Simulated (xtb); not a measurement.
HgI$_{2}$, singlet, geometry from GFN2-xTB (such geometries of metal compounds can be far from the true shape), atoms displaced at random by about 0.05 Å a coordinate.

xtb was given this input:
```
$ xtb mol.xyz --gfn 1 --opt --json

# file mol.xyz
3

Hg     0.05414044     0.04831991     0.03921220
I     -0.05201104     0.01720307     2.56916067
I     -0.06252360     0.00211344    -2.53046369
```

### Question
What does this run give for the total energy at the end of the optimisation, HOMO-LUMO gap?

### Answer

```json
{
  "total_energy_at_the_end_of_the_optimisation": "-8.8618 Eh",
  "HOMO-LUMO gap": "4.94 eV"
}
```
